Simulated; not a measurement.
Reactions of `CCCCSC`.

Computed with an electronic-structure code on PBE0-D4/def2-TZVP structures; ΔE is electronic, products minus reactants. CCSD(T)/CBS is the MP2 limit (def2-TZVPP, def2-QZVPP) plus CCSD(T) − MP2 in def2-TZVPP, frozen cores. This one scheme is used for every species, atoms too. Functionals use def2-TZVPP. Open shells (•) are unrestricted, without spin–orbit coupling. Spin–orbit coupling would lower the free atoms: a little for C, S. One conformer a species, not always the lowest.

| reaction | CCSD(T)/CBS(def2) (kJ/mol) |
| --- | --- |
| `CCCCSC` + `BO` → `BOCCC` + `CSC` | ? |
| `CCCCSC` + `CC(N)F` → `CNC(C)F` + `CCCSC` | 30 |
| `CCCCSC` → 5 C• + 12 H• + S• | 6913 |
| `CCCCSC` + H₂S → `CSCS` + propane | 12 |
| `CCCCSC` + `O=CO` → `CCOC=O` + `CCSC` | 31 |
| `CCCCSC` + H₂S → `CCCCS` + CH₃SH | ? |
| `CCCCSC` + CH₄ → `CCCSC` + ethane | 9 |
| `CCCCSC` → `[CH2]` (triplet) + `CCCCS` | ? |
| `CCCCSC` + CH₃OH → `COCSC` + propane | 25 |
| `CCCCSC` + H₂ → `CCCSC` + CH₄ | -67 |

**Question.** Fill in the missing values. (Best estimate.)

**Answer.** The program gave: `CCCCSC` + `BO` → `BOCCC` + `CSC`: +40.7 kJ/mol; `CCCCSC` + H₂S → `CCCCS` + CH₃SH: +9.2 kJ/mol; `CCCCSC` → `[CH2]` (triplet) + `CCCCS`: +430.8 kJ/mol.

Largest T1 diagnostic: 0.016, for `O=CO`.

Wall times of runs on species here: PBE0-D4/def2-TZVP vibrational analysis (17 runs), 0.15 s to 4.7 min each. They ran on 2 to 4 threads of various AMD EPYC, Arm Neoverse and Intel Xeon processors (where recorded). Some shared hosts; development build.
